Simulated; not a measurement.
Q: Db3+, configuration [Rn] 5f14 6d2 (the NIST ground configuration). All-electron calculation, Dirac Kohn-Sham, revPBE, spin-unpolarised, spherical densities, point nucleus; open shells are shared between the two j in proportion to 2j + 1. Program: a radial shooting solver on a logarithmic mesh with Libxc functionals. Some entries of the table are withheld. Estimate them.

| orbital | occ. | eigenvalue (hartree) | <1/r> (bohr^-1) | r(max) (bohr) |
|---|---|---|---|---|
| 1s1/2 | 2 | -5947.718 | (1) | 0.006165 |
| 2s1/2 | 2 | -1172.642 | 42.32 | 0.03894 |
| 2p1/2 | 2 | -1134.051 | (2) | 0.02651 |
| 2p3/2 | 4 | -855.0043 | (3) | 0.03735 |
| 3s1/2 | 2 | -308.6948 | 15.02 | 0.1112 |
| 3p1/2 | 2 | -291.4412 | 14.85 | 0.1021 |
| 3p3/2 | 4 | -224.9426 | 10.74 | 0.1232 |
| 3d3/2 | 4 | -199.6787 | 10.65 | 0.09371 |
| 3d5/2 | 6 | -187.4859 | 9.960 | 0.09904 |
| 4s1/2 | 2 | -85.34720 | 6.408 | 0.2464 |
| 4p1/2 | 2 | -77.34118 | 6.273 | 0.2416 |
| 4p3/2 | 4 | -58.89752 | 4.873 | 0.2809 |
| 4d3/2 | 4 | (4) | 4.702 | 0.2672 |
| 4d5/2 | 6 | (5) | 4.459 | 0.2777 |
| 4f5/2 | 6 | -27.84852 | 4.232 | 0.2296 |
| 4f7/2 | 8 | -26.94739 | 4.141 | 0.2340 |
| 5s1/2 | 2 | -21.20193 | 2.927 | 0.4966 |
| 5p1/2 | 2 | -17.82165 | 2.805 | 0.5050 |
| 5p3/2 | 4 | -12.84103 | 2.263 | 0.5816 |
| 5d3/2 | 4 | -8.04364 | 2.048 | 0.6090 |
| 5d5/2 | 6 | -7.32080 | 1.947 | 0.6320 |
| 6s1/2 | 2 | -4.06850 | 1.236 | 1.022 |
| 6p1/2 | 2 | -3.00133 | 1.111 | (6) |
| 6p3/2 | 4 | -2.15422 | 0.8821 | (7) |
| 5f5/2 | 6 | (8) | 1.487 | 0.7159 |
| 5f7/2 | 8 | (9) | 1.444 | 0.7309 |
| 6d3/2 | 0.8 | -1.03446 | 0.6320 | (10) |
| 6d5/2 | 1.2 | -0.97353 | 0.5963 | (11) |

A: 
(1) 1s1/2 <1/r> (bohr^-1): 162.0
(2) 2p1/2 <1/r> (bohr^-1): 42.04
(3) 2p3/2 <1/r> (bohr^-1): 26.61
(4) 4d3/2 eigenvalue (hartree): -46.85858
(5) 4d5/2 eigenvalue (hartree): -43.70286
(6) 6p1/2 r(max) (bohr): 1.095
(7) 6p3/2 r(max) (bohr): 1.306
(8) 5f5/2 eigenvalue (hartree): -1.90677
(9) 5f7/2 eigenvalue (hartree): -1.78403
(10) 6d3/2 r(max) (bohr): 1.672
(11) 6d5/2 r(max) (bohr): 1.762

The calculation behind this needed 0.31 s of wall time on one thread (processor not recorded).
